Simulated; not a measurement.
Reactions of C2H8O2Si, SMILES `COC(O)[SiH3]`.

Isolated molecules relaxed with PBE0-D4/def2-TZVP; ΔE leaves out vibrations. CCSD(T)/CBS is the MP2 limit (def2-TZVPP, def2-QZVPP) plus CCSD(T) − MP2 in def2-TZVPP, frozen cores. This one scheme is used for every species, atoms too. For atomizations the MP2-based limit and the directly extrapolated one differ by several kJ/mol either way, and by 10 to 25 for some Ge, Se and Sn compounds, so smaller differences from it don't rank the levels. Functionals use def2-TZVPP. No spin–orbit coupling; open shells (•) take unrestricted orbitals. Spin–orbit coupling would lower the free atoms: a little for C, O, Si. For Sc outer-core shells are correlated without core-valence functions, so the limit isn't a true one: a few kJ/mol of doubt a bond, and 10 to 20 or more in all where bonds break to atoms. Scalar relativity is left out up to krypton. Each species was taken in one conformer, which may not be the lowest.

| reaction | CCSD(T)/CBS(def2) (kcal/mol) |
| --- | --- |
| `COC(O)[SiH3]` + `BO` → `BOC(O)[SiH3]` + CH₃OH | ? |
| `COC(O)[SiH3]` → 2 C• + 8 H• + 2 O• + Si• | ? |
| `COC(O)[SiH3]` → `[CH2]` (triplet) + `OC(O)[SiH3]` | 92.4 |
| `COC(O)[SiH3]` + `[NH2][AlH2]` → `[AlH2][NH][SiH3]` + `COCO` | ? |
| `COC(O)[SiH3]` + NH₃ → `COC(N)O` + SiH₄ | -1.0 |
| `COC(O)[SiH3]` + `CO[Si](O)(O)O` → `CO[Si](O)(O)O[SiH3]` + `COCO` | -35.0 |
| `COC(O)[SiH3]` + `[OH][Sc]([Cl])[Cl]` → `[SiH3][O][Sc]([Cl])[Cl]` + `COCO` | -34.7 |
| `COC(O)[SiH3]` → `CO[SiH](C)O` | -89.1 |
| `COC(O)[SiH3]` → `COCO` + `[SiH2]` | 48.0 |
| `COC(O)[SiH3]` + `C[NH][AlH][OH]` → `C[NH][AlH][O][SiH3]` + `COCO` | -35.3 |

**Question.** Fill in the missing values. (Best estimate.)

**Answer.** Computed: `COC(O)[SiH3]` + `BO` → `BOC(O)[SiH3]` + CH₃OH: +3.2 kcal/mol; `COC(O)[SiH3]` → 2 C• + 8 H• + 2 O• + Si•: +1108.4 kcal/mol; `COC(O)[SiH3]` + `[NH2][AlH2]` → `[AlH2][NH][SiH3]` + `COCO`: -20.8 kcal/mol.

Largest T1 diagnostic: 0.015, for `[OH][Sc]([Cl])[Cl]`.

Wall-clock times of runs on species here (3 to 15 atoms): PBE0-D4/def2-TZVPP single point (20 runs), 0.25 to 13 s each on 2 to 4 threads, plus one NVIDIA H100 GPU for 2 of the runs; PBE0-D4/def2-TZVP vibrational analysis (15 runs), 0.9 s to 3.2 min each on 2 to 4 threads. They ran on various AMD EPYC, Arm Neoverse and Intel Xeon processors (where recorded). Some hosts and some GPUs were shared with other jobs. The program was a development build.
